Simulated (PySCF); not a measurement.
## Finite-field polarisability of C⁻ (carbon, charge -1)

[He] 2s2 2p3, high-spin 4S determinant. All numbers are calculated (PySCF 2.14, the non-relativistic Hamiltonian (point nucleus), in aug-cc-pwCVTZ). Frozen: 1s2. Energy changes in a uniform field (μhartree):

| axis | F (au) | HF | MP2 | CCSD | CCSD(T) |
| --- | --- | --- | --- | --- | --- |
| x | 0.0023 | -97.202 | -107.797 | -109.910 | -113.680 |
| x | 0.0046 | -389.812 | -432.089 | -440.646 | -455.709 |

Question: Derive α along x at CCSD(T) from the two fields.

Answer: With ΔE = −αF²/2 − γF⁴/24, α = −(16 ΔE(F) − ΔE(2F))/(6F²) = 42.95 bohr³.

Question: And the mean polarisability at each level?

Answer: HF 36.72, MP2 40.73, CCSD 41.52, CCSD(T) 42.95 bohr³.

The polarisability of an anion needs two sets of diffuse s and p functions; this basis lacks them, so these values show the method and not the converged property.
